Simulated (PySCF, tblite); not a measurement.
Parent: `[CH3:1][CH2:2][CH2:3][P:4]1[CH:5]=[C:6]1[CH2:7][CH3:8]` with C1–C2–C3–P4 -63°, C2–C3–P4–C5 113°, C5–C6–C7–C8 -10°, C7H13P.

Structures optimised with GFN2-xTB, isolated species. One conformer each, not checked by frequencies here.

```
coordinate of the parent    value
                   C1–C2  1.522 Å
                   C2–C3  1.526 Å
                   C3–P4  1.889 Å
                   P4–C5  1.836 Å
                   C5=C6  1.310 Å
                   C6–C7  1.472 Å
                   C7–C8  1.527 Å
                   P4–C6  1.840 Å
                C1–C2–C3   111.7°
                C2–C3–P4   111.7°
                C3–P4–C5   101.7°
                C3–P4–C6   100.7°
                C5–P4–C6    41.8°
                P4–C5–C6    69.3°
                C5–C6–C7   146.4°
                P4–C6–C5    68.9°
                P4–C6–C7   144.6°
                C6–C7–C8   111.5°
```

Q: How does the shared frame change in `[CH3:1][CH2:2][CH2:3][P@@:4]1(=[S:5])[CH:6]=[C:7]1[CH2:8][CH3:9]` with C1–C2–C3–P4 60°, C2–C3–P4–S5 51°, C6–C7–C8–C9 3°, C7H13PS? Atoms pair as C1 = C1, C2 = C2, C3 = C3, P4 = P4, C5 = C6, C6 = C7, C7 = C8, C8 = C9 (parent first).

A: 
```csv
parent,relative,value in the relative,change
C1–C2,C1–C2,1.520 Å,-0.002
C2–C3,C2–C3,1.522 Å,-0.004
C3–P4,C3–P4,1.849 Å,-0.040
P4–C5,P4–C6,1.808 Å,-0.028
C5=C6,C6=C7,1.340 Å,+0.030
C6–C7,C7–C8,1.473 Å,+0.001
C7–C8,C8–C9,1.526 Å,-0.001
P4–C6,P4–C7,1.813 Å,-0.027
C1–C2–C3,C1–C2–C3,110.8°,-0.9
C2–C3–P4,C2–C3–P4,109.4°,-2.3
C3–P4–C5,C3–P4–C6,110.3°,+8.6
C3–P4–C6,C3–P4–C7,111.6°,+10.9
C5–P4–C6,C6–P4–C7,43.4°,+1.6
P4–C5–C6,P4–C6–C7,68.5°,-0.8
C5–C6–C7,C6–C7–C8,141.7°,-4.7
P4–C6–C5,P4–C7–C6,68.1°,-0.8
P4–C6–C7,P4–C7–C8,149.7°,+5.1
C6–C7–C8,C7–C8–C9,111.6°,+0.1
```

Of the parent's bonds, C3–P4 changes most (-0.040 Å). Bonds of the relative outside the shared frame: P4=S5 1.941 Å. Point group C1 → C1.

Q: How does the shared frame change in `[CH3:1][CH2:2][CH2:3][P@@:4]1(=[O:5])[CH:6]=[C:7]1[CH2:8][CH3:9]` with C1–C2–C3–P4 60°, C2–C3–P4–O5 51°, C6–C7–C8–C9 0°, C7H13OP? Atoms pair as C1 = C1, C2 = C2, C3 = C3, P4 = P4, C5 = C6, C6 = C7, C7 = C8, C8 = C9 (parent first).

A: 
```tsv
parent	relative	value in the relative	change
C1–C2	C1–C2	1.520 Å	-0.002
C2–C3	C2–C3	1.521 Å	-0.005
C3–P4	C3–P4	1.836 Å	-0.053
P4–C5	P4–C6	1.799 Å	-0.037
C5=C6	C6=C7	1.346 Å	+0.036
C6–C7	C7–C8	1.475 Å	+0.003
C7–C8	C8–C9	1.526 Å	-0.001
P4–C6	P4–C7	1.801 Å	-0.039
C1–C2–C3	C1–C2–C3	110.5°	-1.2
C2–C3–P4	C2–C3–P4	108.0°	-3.7
C3–P4–C5	C3–P4–C6	112.9°	+11.2
C3–P4–C6	C3–P4–C7	114.7°	+14.0
C5–P4–C6	C6–P4–C7	43.9°	+2.1
P4–C5–C6	P4–C6–C7	68.1°	-1.2
C5–C6–C7	C6–C7–C8	140.0°	-6.4
P4–C6–C5	P4–C7–C6	68.0°	-0.9
P4–C6–C7	P4–C7–C8	151.7°	+7.1
C6–C7–C8	C7–C8–C9	111.7°	+0.2
```

Of the parent's bonds, C3–P4 changes most (-0.053 Å). Bonds of the relative outside the shared frame: P4=O5 1.470 Å. Point group C1 → C1.

Q: How does the shared frame change in `[CH3:1][CH2:2][CH2:3][P@@+:4]1([CH3:5])[CH:6]=[C:7]1[CH2:8][CH3:9]` (charge +1) with C1–C2–C3–P4 55°, C2–C3–P4–C5 57°, C6–C7–C8–C9 -2°, [C8H16P]+? Atoms pair as C1 = C1, C2 = C2, C3 = C3, P4 = P4, C5 = C6, C6 = C7, C7 = C8, C8 = C9 (parent first).

A: 
```tsv
parent	relative	value in the relative	change
C1–C2	C1–C2	1.520 Å	-0.002
C2–C3	C2–C3	1.527 Å	+0.001
C3–P4	C3–P4	1.835 Å	-0.054
P4–C5	P4–C6	1.783 Å	-0.053
C5=C6	C6=C7	1.337 Å	+0.027
C6–C7	C7–C8	1.462 Å	-0.010
C7–C8	C8–C9	1.527 Å	0.000
P4–C6	P4–C7	1.801 Å	-0.039
C1–C2–C3	C1–C2–C3	111.1°	-0.6
C2–C3–P4	C2–C3–P4	111.1°	-0.6
C3–P4–C5	C3–P4–C6	117.2°	+15.5
C3–P4–C6	C3–P4–C7	122.3°	+21.6
C5–P4–C6	C6–P4–C7	43.8°	+2.0
P4–C5–C6	P4–C6–C7	68.8°	-0.5
C5–C6–C7	C6–C7–C8	146.2°	-0.2
P4–C6–C5	P4–C7–C6	67.4°	-1.5
P4–C6–C7	P4–C7–C8	146.4°	+1.8
C6–C7–C8	C7–C8–C9	111.0°	-0.5
```

Of the parent's bonds, C3–P4 and P4–C5 change most and about equally (-0.054 to -0.053 Å). Bonds of the relative outside the shared frame: P4–C5 1.819 Å. Point group C1 → C1.

Q: How does the shared frame change in `[CH3:1][CH2:2][CH2:3][P@@H+:4]1[CH:5]=[C:6]1[CH2:7][CH3:8]` (charge +1) with C1–C2–C3–P4 -57°, C2–C3–P4–C5 169°, C5–C6–C7–C8 1°, [C7H14P]+? Atoms pair as C1 = C1, C2 = C2, C3 = C3, P4 = P4, C5 = C5, C6 = C6, C7 = C7, C8 = C8 (parent first).

A: 
```tsv
parent	relative	value in the relative	change
C1–C2	C1–C2	1.520 Å	-0.002
C2–C3	C2–C3	1.528 Å	+0.002
C3–P4	C3–P4	1.832 Å	-0.057
P4–C5	P4–C5	1.779 Å	-0.057
C5=C6	C5=C6	1.335 Å	+0.025
C6–C7	C6–C7	1.460 Å	-0.012
C7–C8	C7–C8	1.527 Å	0.000
P4–C6	P4–C6	1.802 Å	-0.038
C1–C2–C3	C1–C2–C3	111.2°	-0.5
C2–C3–P4	C2–C3–P4	110.4°	-1.3
C3–P4–C5	C3–P4–C5	119.5°	+17.8
C3–P4–C6	C3–P4–C6	126.5°	+25.8
C5–P4–C6	C5–P4–C6	43.8°	+2.0
P4–C5–C6	P4–C5–C6	69.0°	-0.3
C5–C6–C7	C5–C6–C7	147.2°	+0.8
P4–C6–C5	P4–C6–C5	67.2°	-1.7
P4–C6–C7	P4–C6–C7	145.6°	+1.0
C6–C7–C8	C6–C7–C8	110.7°	-0.8
```

Of the parent's bonds, C3–P4 and P4–C5 change most and about equally (-0.057 Å). Point group C1 → C1.

Q: How does the shared frame change in `[CH2:1]=[P@@:2]1([CH2:3][CH2:4][CH3:5])[CH:6]=[C:7]1[CH2:8][CH3:9]` with C1–P2–C3–C4 -147°, P2–C3–C4–C5 66°, C6–C7–C8–C9 118°, C8H15P? Atoms pair as C1 = C5, C2 = C4, C3 = C3, P4 = P2, C5 = C6, C6 = C7, C7 = C8, C8 = C9 (parent first).

A: 
```tsv
parent	relative	value in the relative	change
C1–C2	C5–C4	1.521 Å	-0.001
C2–C3	C4–C3	1.521 Å	-0.005
C3–P4	C3–P2	1.838 Å	-0.051
P4–C5	P2–C6	1.794 Å	-0.042
C5=C6	C6=C7	1.346 Å	+0.036
C6–C7	C7–C8	1.479 Å	+0.007
C7–C8	C8–C9	1.528 Å	+0.001
P4–C6	P2–C7	1.841 Å	+0.001
C1–C2–C3	C5–C4–C3	110.2°	-1.5
C2–C3–P4	C4–C3–P2	111.5°	-0.2
C3–P4–C5	C3–P2–C6	110.0°	+8.3
C3–P4–C6	C3–P2–C7	110.0°	+9.3
C5–P4–C6	C6–P2–C7	43.5°	+1.7
P4–C5–C6	P2–C6–C7	70.1°	+0.8
C5–C6–C7	C6–C7–C8	140.1°	-6.3
P4–C6–C5	P2–C7–C6	66.4°	-2.5
P4–C6–C7	P2–C7–C8	152.5°	+7.9
C6–C7–C8	C7–C8–C9	110.0°	-1.5
```

Of the parent's bonds, C3–P4 changes most (-0.051 Å). Bonds of the relative outside the shared frame: C1=P2 1.705 Å. Point group C1 → C1.

The numbers are calculated, not measured.
